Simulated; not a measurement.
Cost and result up the ladder for MgMe(nPr) (C₄H₁₀Mg) (15 atoms). The state is a singlet with charge 0. Geometry: PBE-D4/def2-SVP.

```xyz
15

C    -2.269    2.650   -1.328
C    -0.120   -0.334    0.774
C     1.087   -0.922    0.017
C     1.850   -1.999    0.798
Mg   -1.215    1.166   -0.263
H    -2.576    2.298   -2.338
H    -1.659    3.567   -1.480
H    -3.197    2.966   -0.803
H    -0.819   -1.159    1.052
H     0.223    0.083    1.750
H     1.801   -0.111   -0.258
H     0.757   -1.356   -0.956
H     1.185   -2.852    1.051
H     2.713   -2.403    0.227
H     2.239   -1.594    1.756
```

The program on 4 threads of Arm Neoverse N1 on a shared host. Times are rough, and most runs start from the orbitals of an earlier one. ωB97M-V/def2-TZVP serves as the yardstick here, not as an exact answer. Differences are given only for rows in sets of like size (and for xTB, whose basis is part of the method), since another set adds its own error. Binding counts from free atoms at the same level (C triplet, Mg singlet, H doublet; other spins of the atoms weren't run), without zero-point energy or a counterpoise term.

B3LYP takes the VWN-RPA correlation. Correlated methods freeze 5 core orbitals; core or outer-core shells of Mg are correlated, in sets that lack core-valence functions. The rows differ in basis, and correlated rows in double-zeta sets carry the largest basis error.

Correlated methods converge slowly with the basis, most of all in double-zeta sets.

```csv
level,functions,wall time
PBE-D4/def2-SVP,124,1.9 s
PBE0-D4/def2-SVP,124,2.3 s
MP2/def2-TZVP,216,3.5 s
PBE-D4/def2-TZVP (with forces),216,3.7 s
B3LYP-D4/def2-TZVP,216,4.5 s
PBE0-D4/def2-TZVP,216,4.6 s
r2SCAN-D4/def2-TZVP,216,6.5 s
r2SCANh-D4/def2-TZVP,216,7.5 s
ωB97M-V/def2-TZVP,216,14 s
CCSD(T)/def2-SVP,124,24 s
```

Problem. Estimate what each level gives for the binding energy per atom (eV).

Solution. 
| level | binding energy per atom (eV) | difference from ωB97M-V/def2-TZVP (eV) |
| --- | --- | --- |
| PBE-D4/def2-SVP | 3.81 | – |
| PBE0-D4/def2-SVP | 3.78 | – |
| MP2/def2-TZVP | 3.62 | -0.10 |
| PBE-D4/def2-TZVP (with forces) | 3.78 | 0.06 |
| B3LYP-D4/def2-TZVP | 3.73 | 0.00 |
| PBE0-D4/def2-TZVP | 3.74 | 0.02 |
| r2SCAN-D4/def2-TZVP | 3.74 | 0.02 |
| r2SCANh-D4/def2-TZVP | 3.73 | 0.00 |
| ωB97M-V/def2-TZVP | 3.72 | 0.00 |
| CCSD(T)/def2-SVP | 3.58 | – |
